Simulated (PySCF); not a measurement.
Isomers of C8H12N2.

All values: PBE0/pcSseg-1 (PySCF) at GFN2-xTB geometries, gas phase, one conformer each.

Question: Rank by LUMO energy, highest first.
A. `[CH3:1][CH2:2][c:3]1[n:4][n:5][cH:6][c:7]([CH3:8])[c:9]1[CH3:10]` with C1–C2–C3–N4 -102°
B. `[CH2:1]=[CH:2]/[C:3]([CH3:4])=[N:5]\[N:6]=[C:7](/[CH3:8])[CH:9]=[CH2:10]` with C1–C2–C3–C4 1°, C3–N5–N6–C7 102°, N6–C7–C9–C10 176°
C. `[CH3:1][c:2]1[cH:3][n:4]([CH:5]2[CH2:6][CH2:7]2)[n:8][c:9]1[CH3:10]` with C3–N4–C5–C6 -136°
D. `[CH:1]#[C:2][CH2:3][C@@H:4]([C:5]#[N:6])[CH2:7][CH2:8][NH:9][CH3:10]` with C2–C3–C4–C5 175°, C3–C4–C7–C8 172°, C4–C7–C8–N9 -60°, C7–C8–N9–C10 174°
E. `[N:1]#[C:2][CH2:3][CH:4]1[CH2:5][CH2:6][C:7](=[NH:8])[CH2:9][CH2:10]1` with C2–C3–C4–C5 173°, C3–C4–C5–C6 -179°, C4–C5–C6–C7 -56°, C5–C6–C7–N8 -124°, C6–C7–C9–C10 -54°
F. `[CH:1]#[C:2][CH2:3][N:4]1[CH2:5][C@H:6]([CH3:7])[C:8]([CH3:9])=[N:10]1` with C2–C3–N4–C5 -68°, C3–N4–C5–C6 -152°, N4–C5–C6–C7 134°, C5–C6–C8–C9 176°, C3–N4–N10–C8 150°

Answer: C (0.78 eV), D (0.60 eV), F (0.47 eV), E (-0.11 eV), A (-1.00 eV), B (-1.23 eV).

Question: Rank by HOMO–LUMO gap, lowest first.
A. `[N:1]#[C:2][CH2:3][CH:4]1[CH2:5][CH2:6][C:7](=[NH:8])[CH2:9][CH2:10]1` with C2–C3–C4–C5 173°, C3–C4–C5–C6 -179°, C4–C5–C6–C7 -56°, C5–C6–C7–N8 -124°, C6–C7–C9–C10 -54°
B. `[CH:1]#[C:2][CH2:3][C@@H:4]([C:5]#[N:6])[CH2:7][CH2:8][NH:9][CH3:10]` with C2–C3–C4–C5 175°, C3–C4–C7–C8 172°, C4–C7–C8–N9 -60°, C7–C8–N9–C10 174°
C. `[CH2:1]=[CH:2][CH2:3][n:4]1[n:5][cH:6][cH:7][c:8]1[CH2:9][CH3:10]` with C1–C2–C3–N4 131°, C2–C3–N4–N5 106°, C7–C8–C9–C10 91°
D. `[CH3:1][c:2]1[cH:3][n:4]([CH:5]2[CH2:6][CH2:7]2)[n:8][c:9]1[CH3:10]` with C3–N4–C5–C6 -136°
E. `[CH:1]#[C:2][CH2:3][N:4]1[CH2:5][C@H:6]([CH3:7])[C:8]([CH3:9])=[N:10]1` with C2–C3–N4–C5 -68°, C3–N4–C5–C6 -152°, N4–C5–C6–C7 134°, C5–C6–C8–C9 176°, C3–N4–N10–C8 150°
F. `[CH3:1][CH2:2][c:3]1[n:4][n:5][cH:6][c:7]([CH3:8])[c:9]1[CH3:10]` with C1–C2–C3–N4 -102°

Answer: F (5.29 eV), E (6.22 eV), C (6.67 eV), D (7.03 eV), A (7.19 eV), B (7.33 eV).

Question: Rank by the highest Hirshfeld charge on any atom, lowest value first.
A. `[CH3:1][c:2]1[cH:3][n:4]([CH:5]2[CH2:6][CH2:7]2)[n:8][c:9]1[CH3:10]` with C3–N4–C5–C6 -136°
B. `[CH:1]#[C:2][CH2:3][N:4]1[CH2:5][C@H:6]([CH3:7])[C:8]([CH3:9])=[N:10]1` with C2–C3–N4–C5 -68°, C3–N4–C5–C6 -152°, N4–C5–C6–C7 134°, C5–C6–C8–C9 176°, C3–N4–N10–C8 150°
C. `[CH:1]#[C:2][C@@H:3]([C:4]#[N:5])[CH2:6][CH2:7][CH2:8][NH:9][CH3:10]` with C2–C3–C6–C7 175°, C3–C6–C7–C8 -66°, C6–C7–C8–N9 70°, C7–C8–N9–C10 180°

Answer: A (+0.058 e), B (+0.091 e), C (+0.111 e).

All values together:

```tsv
SMILES	μ (D)	HOMO (eV)	LUMO (eV)	lowest IAO charge (e)	highest IAO charge (e)	lowest Hirshfeld charge (e)	highest Hirshfeld charge (e)
N#CCC1CCC(=N)CC1	1.82	-7.30	-0.11	-0.453 (N)	+0.239 (H)	-0.243 (N)	+0.103 (H)
Cc1cnn(C)c1C1CC1	2.73	-6.43	0.65	-0.425 (C)	+0.179 (H)	-0.159 (N)	+0.058 (H)
C#CC[C@@H](C#N)CCNC	4.20	-6.73	0.60	-0.415 (N)	+0.236 (H)	-0.233 (N)	+0.108 (H)
Cc1ccc(C(C)C)nn1	3.66	-6.41	-1.25	-0.436 (C)	+0.170 (H)	-0.120 (C)	+0.066 (C)
CCc1ccnn1C1CC1	2.50	-6.71	0.56	-0.413 (C)	+0.178 (H)	-0.138 (N)	+0.055 (H)
CCc1nncc(C)c1C	4.91	-6.29	-1.00	-0.429 (C)	+0.163 (H)	-0.119 (N)	+0.059 (C)
C=C/C(C)=N\N=C(/C)C=C	1.98	-6.35	-1.23	-0.458 (C)	+0.166 (H)	-0.123 (C)	+0.065 (C)
Cc1cn(C2CC2)nc1C	1.74	-6.24	0.78	-0.434 (C)	+0.172 (H)	-0.137 (N)	+0.058 (H)
C#CCN1C[C@H](C)C(C)=N1	2.26	-5.75	0.47	-0.435 (C)	+0.201 (H)	-0.125 (N)	+0.091 (H)
C#C[C@@H](C#N)[C@H](C)CNC	4.49	-6.93	0.43	-0.427 (C)	+0.249 (H)	-0.223 (N)	+0.115 (H)
C#C[C@@H](C#N)CCCNC	4.25	-6.84	0.52	-0.406 (N)	+0.242 (H)	-0.230 (N)	+0.111 (H)
C=CCn1nccc1CC	2.62	-6.73	-0.06	-0.411 (C)	+0.184 (H)	-0.160 (N)	+0.058 (H)
```

Conformers: `[N:1]#[C:2][CH2:3][CH:4]1[CH2:5][CH2:6][C:7](=[NH:8])[CH2:9][CH2:10]1` with C2–C3–C4–C5 173°, C3–C4–C5–C6 -179°, C4–C5–C6–C7 -56°, C5–C6–C7–N8 -124°, C6–C7–C9–C10 -54°; `[CH3:1][c:2]1[cH:3][n:4][n:5]([CH3:6])[c:7]1[CH:8]1[CH2:9][CH2:10]1` with N5–C7–C8–C9 -72°; `[CH:1]#[C:2][CH2:3][C@@H:4]([C:5]#[N:6])[CH2:7][CH2:8][NH:9][CH3:10]` with C2–C3–C4–C5 175°, C3–C4–C7–C8 172°, C4–C7–C8–N9 -60°, C7–C8–N9–C10 174°; `[CH3:1][c:2]1[cH:3][cH:4][c:5]([CH:6]([CH3:7])[CH3:8])[n:9][n:10]1` with C4–C5–C6–C7 119°; `[CH3:1][CH2:2][c:3]1[cH:4][cH:5][n:6][n:7]1[CH:8]1[CH2:9][CH2:10]1` with C1–C2–C3–C4 -94°, N6–N7–C8–C9 13°; `[CH3:1][CH2:2][c:3]1[n:4][n:5][cH:6][c:7]([CH3:8])[c:9]1[CH3:10]` with C1–C2–C3–N4 -102°; `[CH2:1]=[CH:2]/[C:3]([CH3:4])=[N:5]\[N:6]=[C:7](/[CH3:8])[CH:9]=[CH2:10]` with C1–C2–C3–C4 1°, C3–N5–N6–C7 102°, N6–C7–C9–C10 176°; `[CH3:1][c:2]1[cH:3][n:4]([CH:5]2[CH2:6][CH2:7]2)[n:8][c:9]1[CH3:10]` with C3–N4–C5–C6 -136°; `[CH:1]#[C:2][CH2:3][N:4]1[CH2:5][C@H:6]([CH3:7])[C:8]([CH3:9])=[N:10]1` with C2–C3–N4–C5 -68°, C3–N4–C5–C6 -152°, N4–C5–C6–C7 134°, C5–C6–C8–C9 176°, C3–N4–N10–C8 150°; `[CH:1]#[C:2][C@@H:3]([C:4]#[N:5])[C@H:6]([CH3:7])[CH2:8][NH:9][CH3:10]` with C2–C3–C6–C7 -67°, C3–C6–C8–N9 -55°, C6–C8–N9–C10 -80°; `[CH:1]#[C:2][C@@H:3]([C:4]#[N:5])[CH2:6][CH2:7][CH2:8][NH:9][CH3:10]` with C2–C3–C6–C7 175°, C3–C6–C7–C8 -66°, C6–C7–C8–N9 70°, C7–C8–N9–C10 180°; `[CH2:1]=[CH:2][CH2:3][n:4]1[n:5][cH:6][cH:7][c:8]1[CH2:9][CH3:10]` with C1–C2–C3–N4 131°, C2–C3–N4–N5 106°, C7–C8–C9–C10 91°.

Cost: 12 timed runs behind this (PBE0/pcSseg-1 NMR shielding; inputs of 22 atoms) took 31 s to 2.9 min of wall time each (median 59 s), on one thread of various AMD EPYC, Arm Neoverse and Intel Xeon processors (where recorded). Some hosts were shared with other jobs, which can slow a run.
